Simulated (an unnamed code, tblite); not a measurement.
Forces on Si₄C₅ at its PBE0-D4/def2-SVP geometry. The state is a singlet with charge 0.

The xTB rows come from tblite. The restricted singlet is unstable towards broken spin symmetry in Hartree–Fock (as tested in another run); at PBE-D4/def2-TZVP this wasn't settled. Another isomer (singlet) lies 0.38 eV lower at PBE0-D4/def2-TZVP; other spin states weren't run for this one.

GFN1-xTB (tblite), largest force 1.21 eV/Å:

```xyz
9
positions Å, forces eV/Å
Si    1.590   -0.201    1.869    0.009    0.011   -0.588
Si   -0.750   -0.366    2.531    0.339    0.046    0.246
Si    2.287   -0.245   -0.739    0.899    0.125    0.808
Si   -0.407   -0.296   -2.463   -0.484    0.229    0.251
C     0.366   -0.363    0.431    0.222   -0.446    0.358
C     0.586   -0.788   -0.913   -0.462   -0.213   -0.942
C    -1.405    0.982   -0.193    0.051   -0.293   -0.099
C    -1.554    0.800   -1.422    0.275   -0.035   -0.463
C    -0.712    0.479    0.899   -0.848    0.575    0.429
```

GFN2-xTB (tblite), largest force 1.52 eV/Å:

```
Si -0.855 -0.366 -0.837
Si 0.672 0.261 0.444
Si 1.437 0.232 0.423
Si -0.365 0.195 0.485
C -1.115 0.314 -0.162
C -0.192 -0.048 0.266
C 0.059 -0.644 0.167
C 0.093 0.155 -0.240
C 0.266 -0.100 -0.545
```

PBE-D4/def2-TZVP (unnamed code), largest force 0.58 eV/Å:

```
Si 0.087 0.020 0.025
Si 0.070 -0.072 0.111
Si 0.217 0.124 0.138
Si 0.025 0.035 -0.009
C 0.177 -0.126 -0.137
C -0.314 -0.211 -0.062
C 0.197 0.114 0.533
C -0.074 -0.100 -0.400
C -0.385 0.215 -0.199
```

Wall times with 9 atoms in the input: PBE-D4/def2-TZVP single point in the unnamed code, 5 s on 4 threads, on Intel Xeon Platinum 8488C. The times give a sense of scale. The hosts were shared with other jobs. The unnamed code was a development build.
